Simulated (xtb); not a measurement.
xtb input:

```bash
xtb mol.xyz --gfn 2 --ohess tight --chrg 0 --uhf 1
```
mol.xyz:
```
7

O     -0.58603541     1.32507658     0.80230577
B     -0.41002174     0.17687224     0.15132930
O     -1.55608044    -0.56629676     0.09044956
P      1.27949149    -0.52173576    -0.52971108
H      0.21456633     1.83459254     0.90901094
H     -1.49380412    -1.39403161    -0.38422509
H      2.04417766     0.57779459    -0.12856325
```

Q: Which total energy does the run end on?

A: -13.43826 Eh (GFN2-xTB).
